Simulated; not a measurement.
The numbers below are computed, except where a source is named.
Eu4+, 59 electrons, occupied as [Xe] 4f5.

Level of theory: scalar-relativistic Kohn-Sham, revPBE, spin-polarised, spherical densities, finite nucleus; open shells are filled with parallel spins first (spin-orbit coupling, left out, can overturn this in heavy ions); Fermi nuclear charge, rms radius 5.1115 fm (a radial shooting solver on a logarithmic mesh with Libxc functionals).

Energy parts (eV):
part                      energy
total                 -294990.20
kinetic                316006.82
electron-nucleus      -715946.73
Hartree                111499.10
exchange-correlation    -6549.39

Orbitals (lengths in bohr, moments of r in powers of bohr; r(max) is where P^2 peaks):
| orbital | occ. | eigenvalue (eV) | <1/r> | r(max) | <r> | <r^2> |
|---|---|---|---|---|---|---|
| 1s up | 1 | -48415.58 | 70.22 | 0.01420 | 0.02232 | 0.0006793 |
| 1s down | 1 | -48415.58 | 70.22 | 0.01420 | 0.02232 | 0.0006793 |
| 2s up | 1 | -7994.933 | 16.27 | 0.08055 | 0.09512 | 0.01068 |
| 2s down | 1 | -7994.903 | 16.27 | 0.08055 | 0.09512 | 0.01068 |
| 2p up | 3 | -7128.849 | 15.23 | 0.06513 | 0.08390 | 0.008593 |
| 2p down | 3 | -7128.828 | 15.23 | 0.06513 | 0.08390 | 0.008593 |
| 3s up | 1 | -1802.966 | 5.961 | 0.2289 | 0.2496 | 0.07121 |
| 3s down | 1 | -1801.005 | 5.966 | 0.2288 | 0.2495 | 0.07110 |
| 3p up | 3 | -1533.403 | 5.611 | 0.2245 | 0.2481 | 0.07136 |
| 3p down | 3 | -1531.450 | 5.616 | 0.2244 | 0.2479 | 0.07123 |
| 3d up | 5 | -1172.762 | 5.324 | 0.1839 | 0.2261 | 0.06011 |
| 3d down | 5 | -1171.268 | 5.329 | 0.1838 | 0.2258 | 0.05996 |
| 4s up | 1 | -402.2946 | 2.515 | 0.5268 | 0.5643 | 0.3592 |
| 4s down | 1 | -397.6505 | 2.514 | 0.5267 | 0.5643 | 0.3592 |
| 4p up | 3 | -313.2632 | 2.316 | 0.5495 | 0.5966 | 0.4045 |
| 4p down | 3 | -308.6496 | 2.315 | 0.5493 | 0.5966 | 0.4046 |
| 4d up | 5 | -189.1109 | 2.045 | 0.5711 | 0.6471 | 0.4849 |
| 4d down | 5 | -184.5367 | 2.042 | 0.5708 | 0.6480 | 0.4865 |
| 4f up | 5 | -54.3806 | 1.555 | 0.5760 | 0.8158 | 0.8319 |
| 4f down | 0 | -50.1866 | 1.532 | 0.5779 | 0.8363 | 0.8832 |
| 5s up | 1 | -90.0297 | 1.014 | 1.199 | 1.311 | 1.922 |
| 5s down | 1 | -87.7508 | 0.9981 | 1.211 | 1.327 | 1.970 |
| 5p up | 3 | -66.7279 | 0.8814 | 1.338 | 1.486 | 2.483 |
| 5p down | 3 | -65.0528 | 0.8649 | 1.354 | 1.508 | 2.556 |
| 5d up | 0 | -37.3910 | 0.6551 | 1.689 | 1.960 | 4.371 |
| 5d down | 0 | -36.5732 | 0.6403 | 1.718 | 1.997 | 4.532 |
| 6s up | 0 | -31.7534 | 0.4466 | 2.736 | 2.886 | 9.236 |
| 6s down | 0 | -31.3383 | 0.4420 | 2.769 | 2.917 | 9.436 |

The highest occupied level is 4f up at -54.381 eV. Spin moment in Bohr magnetons: 5. The spin density at the nucleus is 1.61 e/bohr^3 (1s 0.01, 2s -0.62, 3s -12.36, 4s 1.98, 5s 12.60). The density falls to 0.001 e/bohr^3 at r = 3.12 bohr. Summed over all electrons, <r^2> = 32.42 bohr^2, which gives a Langevin (diamagnetic) susceptibility term of -25.7 x 10^-6 cm^3/mol. The electron density at the nucleus is 6.061e+05 e/bohr^3 (large components only).

Cost: the run behind this took 0.26 s (wall time) on one thread (processor not recorded).
